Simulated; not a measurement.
Species: Pa58+. Configuration: [Ar] 3d10 4s2 4p3.

Method: Dirac Kohn-Sham, exchange-only PBE, spin-unpolarised, spherical densities, finite nucleus; open shells fill j = l - 1/2 first; Fermi nuclear charge, rms radius 5.6995 fm; computed with a radial shooting solver on a logarithmic mesh with Libxc functionals.

Energy parts (hartree):
total: -24554.3122
kinetic: 30417.3456
electron-nucleus: -58843.5277
Hartree: 4204.3898
exchange: -332.5199

Orbitals (lengths in bohr, moments of r in powers of bohr):
orbital	occ.	eigenvalue (hartree)	<r^4>	small-component weight
1s1/2	2	-4263.941	2.080e-07	1.24e-01
2s1/2	2	-893.3111	0.00002815	2.93e-02
2p1/2	2	-866.7451	0.00001611	2.94e-02
2p3/2	4	-733.0863	0.00002979	2.50e-02
3s1/2	2	-311.1457	0.0009352	1.04e-02
3p1/2	2	-299.3167	0.0007867	1.03e-02
3p3/2	4	-267.3906	0.001201	9.07e-03
3d3/2	4	-248.9819	0.0007425	8.90e-03
3d5/2	6	-242.3593	0.0008377	8.59e-03
4s1/2	2	-151.2828	0.01298	4.71e-03
4p1/2	2	-146.0470	0.01246	4.64e-03
4p3/2	1	-135.0723	0.01695	4.24e-03

The highest occupied level is 4p3/2 at -3675.5 eV. Summed over all electrons, <r^2> = 0.9434 bohr^2, which gives a Langevin (diamagnetic) susceptibility term of -0.747 x 10^-6 cm^3/mol.

Cost: the calculation behind this took 0.09 s of wall time on one thread (processor not recorded).
